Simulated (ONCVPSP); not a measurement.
**Cutoff test, K (Z = 19), ONCV**

```
Element                 : K
Generator               : ONCVPSP 4.0.1
Type                    : optimised norm-conserving Vanderbilt (ONCV)
Functional              : PBE
Relativity              : scalar-relativistic
Frozen core             : [Ne]
Valence charge          : 9
Reference configuration : 3s2 3p6 4s1
Partial waves           : 3s+4s: rc 1.90 bohr, ncon 5, nbas 9, qcut 7.3 1/bohr, 2 projectors; 3p: rc 2.05 bohr, ncon 5, nbas 8, qcut 8.6 1/bohr, 3 projectors, debl 0.9 Ha; d scattering state at 0.44 Ha: rc 1.60 bohr, ncon 3, nbas 7, qcut 5.7 1/bohr, 1 projector
Local potential         : polynomial inside 1.20 bohr (lpopt 5, dvloc0 4 Ha)
Core correction         : none
```

For each optimised wave give the share of its norm inside rc, the residual kinetic energy above qcut (Ha) and the cutoffs (Ha) for errors of 10, 1, 0.1 and 0.01 mHa per electron.

```json
{"wave": "3s", "norm inside rc": "0.899", "residual KE": "1.1e-06", "10 mHa": "12.7", "1 mHa": "17.4", "0.1 mHa": "21.1", "0.01 mHa": "23.9"}
{"wave": "4s", "norm inside rc": "0.025", "residual KE": "1.5e-07", "10 mHa": "2.7", "1 mHa": "12.7", "0.1 mHa": "17.8", "0.01 mHa": "21.6"}
{"wave": "3p", "norm inside rc": "0.855", "residual KE": "9.6e-09", "10 mHa": "8.5", "1 mHa": "11.3", "0.1 mHa": "18.9", "0.01 mHa": "26.2"}
{"wave": "p projector 2", "norm inside rc": "0.087", "residual KE": "2.7e-09", "10 mHa": "7.0", "1 mHa": "10.2", "0.1 mHa": "12.8", "0.01 mHa": "22.7"}
{"wave": "p projector 3", "norm inside rc": "0.110", "residual KE": "1.8e-08", "10 mHa": "8.1", "1 mHa": "11.1", "0.1 mHa": "14.1", "0.01 mHa": "25.1"}
{"wave": "d projector 1", "norm inside rc": "0.189", "residual KE": "3.3e-03", "10 mHa": "13.8", "1 mHa": "30.9", "0.1 mHa": "80.5", "0.01 mHa": "not reached"}
```

The occupied waves need 17 Ha and 21 Ha for 1 and 0.1 mHa.

The ONCVPSP run behind this took 4.3 s of wall time on one thread (processor not recorded).
